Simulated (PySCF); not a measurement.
B2(mu-H)2(H)4 (B2H6), SMILES B.B (of the two monomers; the molecule is their bridged dimer), neutral, multiplicity 1.

Geometry: B3LYP-D3(BJ)/def2-TZVP. The isomer is the one that the SMILES or the coordinates give; other isomers of the formula were not compared.

Two levels are set side by side: TDDFT-PBE/def2-TZVPD (PySCF) and ADC(2)/aug-cc-pVDZ (PySCF). Vertical, same geometry; the bases differ. Differences are taken from unrounded values.

```
quantity                        ADC(2)
------------------------------  ------
lowest singlet excitation (eV)    7.39
```

Q: What does TDDFT-PBE give, and how far is it from ADC(2)? (The exact figures need the calculation; the answer reports its results.)

A: 
| quantity | TDDFT-PBE | TDDFT-PBE minus ADC(2) |
|---|---|---|
| lowest singlet excitation (eV) | 5.99 | -1.40 |

Functionals without exact exchange tend to place singlet excitations lower, as here. Differences between two approximate levels are no errors against the true value.

Rough cost on one machine, each run with all the roots and properties that it gave: ADC(2) against TDDFT-PBE within a factor of 2.
